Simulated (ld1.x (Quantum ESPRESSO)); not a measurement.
Scattering properties, TM potential for Co

cobalt (Co), norm-conserving Troullier–Martins (Kleinman–Bylander form), made with ld1.x (Quantum ESPRESSO) 7.5 (PBEsol, scalar-relativistic). Core [Ne], reference 3s2 3p6 3d7 4s0 4p0 (charge +2). Waves: 3s (bound): rc 1.20 bohr; 3p (bound): rc 1.35 bohr; 3d (bound): rc 0.75 bohr. Local part: the d channel. Core correction: none.

The phase is arctan(r·u′/u) with u = r·R(r), unwrapped; energies in Ry, scanned from -11 to 5 Ry. A pole is an energy at which the radial function vanishes at the test radius. The pseudo phase is shifted by a multiple of π to meet the all-electron one at the reference energy, and phase errors are pseudo minus all-electron; the curves can meet again beyond the range given. Levels narrower than the energy grid can be missing from the lists of poles.

```tsv
channel	radius (bohr)	reference energy (Ry)	poles, all-electron	poles, pseudo	unbroken range about the reference energy with phases within 0.05 rad	phase error 1 Ry above the reference energy (rad)
s	1.51	-8.91	-8.40	-8.41, -6.40	below -6.9	-0.007
p	1.51	-6.22	-5.51	-5.51	below 2.1	-0.000
d	1.51	-1.99	-0.84	-0.84	the whole range	+0.000
```

Note: ghost state, extra bound levels that the all-electron valence spectrum of the same l lacks: s at -88.1 eV. A true bound ghost makes a file unfit for plane-wave use.

Phases in the p channel:

```csv
E (Ry),all-electron,pseudo
-11.00,1.312,1.312
-10.76,1.306,1.306
-10.52,1.300,1.300
-10.28,1.292,1.292
-10.04,1.284,1.284
-9.80,1.275,1.275
-9.56,1.265,1.264
-9.32,1.253,1.252
-9.08,1.239,1.238
-8.84,1.222,1.222
-8.60,1.202,1.202
-8.36,1.177,1.177
-8.12,1.145,1.145
-7.88,1.102,1.101
-7.64,1.040,1.039
-7.40,0.943,0.942
-7.16,0.773,0.772
-6.92,0.431,0.429
-6.68,-0.239,-0.240
-6.44,-0.906,-0.906
-6.20,-1.247,-1.247
-5.96,-1.417,-1.417
-5.72,-1.514,-1.514
-5.48,-1.578,-1.578
-5.24,-1.623,-1.623
-5.00,-1.657,-1.657
-4.76,-1.685,-1.685
-4.52,-1.708,-1.708
-4.28,-1.728,-1.728
-4.04,-1.746,-1.746
-3.80,-1.762,-1.763
-3.56,-1.777,-1.778
-3.32,-1.792,-1.793
-3.08,-1.806,-1.808
-2.84,-1.821,-1.822
-2.60,-1.835,-1.836
-2.36,-1.850,-1.851
-2.12,-1.865,-1.866
-1.88,-1.880,-1.882
-1.64,-1.897,-1.899
-1.40,-1.914,-1.917
-1.16,-1.933,-1.936
-0.92,-1.952,-1.956
-0.68,-1.974,-1.979
-0.44,-1.998,-2.004
-0.20,-2.025,-2.031
0.04,-2.054,-2.062
0.28,-2.087,-2.097
0.52,-2.125,-2.136
0.76,-2.168,-2.182
1.00,-2.218,-2.235
1.24,-2.276,-2.297
1.48,-2.344,-2.371
1.72,-2.424,-2.458
1.96,-2.519,-2.562
2.20,-2.632,-2.685
2.44,-2.764,-2.829
2.68,-2.915,-2.992
2.92,-3.081,-3.168
3.16,-3.256,-3.348
3.40,-3.428,-3.521
3.64,-3.590,-3.678
3.88,-3.734,-3.815
4.12,-3.859,-3.932
4.36,-3.966,-4.030
4.60,-4.055,-4.112
4.84,-4.131,-4.182
```

Time and hardware: the calculation behind this took 4.9 s of wall time on one thread (processor not recorded).
